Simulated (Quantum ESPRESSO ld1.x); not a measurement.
Input (ld1.x (Quantum ESPRESSO 7.5)):

```
 &input
    atom='Pa',
    iswitch=1,
    rel=1,
    lsd=1,
    dft='SLA-VWN',
    config='[Kr] 4d10 4f3',
    verbosity='high',
    prefix='ld1',
    max_out_wfc=37,
    file_charge='ld1.rho',
 /
```

Output (excerpt):

```
     Program LD1 v.7.5 starts

     --------------------------- All-electron run ----------------------------

     scalar relativistic calculation

     atomic number is 91.00
     dft =SLA-VWN   lsd =1 sic =0 latt =0  beta=0.20 tr2=1.0E-14
     Exchange-correlation= SLA-VWN
                           (   1   2   0   0   0   0   0)
     mesh =2141 r(mesh) = 100.39782 a.u. xmin = -8.00 dx = 0.00800
     1 Ry =  13.60569312 eV, c = 137.03599908

     n l     nl                  e(Ry)          e(Ha)          e(eV)
     1 0     1S 1( 1.00)   -8433.630568106   -4216.815284053-114745.3894223
     2 0     2S 1( 1.00)   -1676.365084892    -838.182542446 -22808.1089071
     2 1     2P 1( 3.00)   -1419.219410133    -709.609705067 -19309.4637685
     3 0     3S 1( 1.00)    -517.713207285    -258.856603643  -7043.8470240
     3 1     3P 1( 3.00)    -445.944402097    -222.972201048  -6067.3826848
     4 0     4S 1( 1.00)    -215.879336030    -107.939668015  -2937.1879976
     4 1     4P 1( 3.00)    -190.723474221     -95.361737110  -2594.9250616
     3 2     3D 1( 5.00)    -383.382151424    -191.691075712  -5216.1799011
     4 2     4D 1( 5.00)    -166.287242660     -83.143621330  -2262.4531939
     4 3     4F 1( 3.00)    -142.599208111     -71.299604056  -1940.1610651
     1 0     1S 2( 1.00)   -8433.631466407   -4216.815733203-114745.4016444
     2 0     2S 2( 1.00)   -1676.342171572    -838.171085786 -22807.7971555
     2 1     2P 2( 3.00)   -1419.199278008    -709.599639004 -19309.1898570
     3 0     3S 2( 1.00)    -517.336070246    -258.668035123  -7038.7158132
     3 1     3P 2( 3.00)    -445.550766703    -222.775383351  -6062.0270025
     4 0     4S 2( 1.00)    -215.374230105    -107.687115053  -2930.3156814
     4 1     4P 2( 3.00)    -190.253938042     -95.126969021  -2588.5366964
     3 2     3D 2( 5.00)    -383.071154297    -191.535577149  -5211.9485696
     4 2     4D 2( 5.00)    -165.820328238     -82.910164119  -2256.1004996
     4 3     4F 2( 0.00)    -142.048274126     -71.024137063  -1932.6652264

     final scf error:  1.1E-15 reached in  39 iterations

     Etot =  -52242.688511 Ry,  -26121.344256 Ha, -710797.987806 eV
     Total magnetization:    3.00 Bohr mag.

     Ekin =   61575.958107 Ry,   30787.979054 Ha,  837783.589763 eV
     Encl = -125617.512730 Ry,  -62808.756365 Ha,-1709113.329075 eV
     Eh   =   12550.513269 Ry,    6275.256635 Ha,  170758.432075 eV
     Exc  =    -751.647158 Ry,    -375.823579 Ha,  -10226.680568 eV
```

Run on one thread of a shared host, so times are rough (Intel(R) Xeon(R) Processor @ 2.60GHz): 0.83 s of CPU time, 0.86 s wall, 39 iterations on 2141 mesh points.
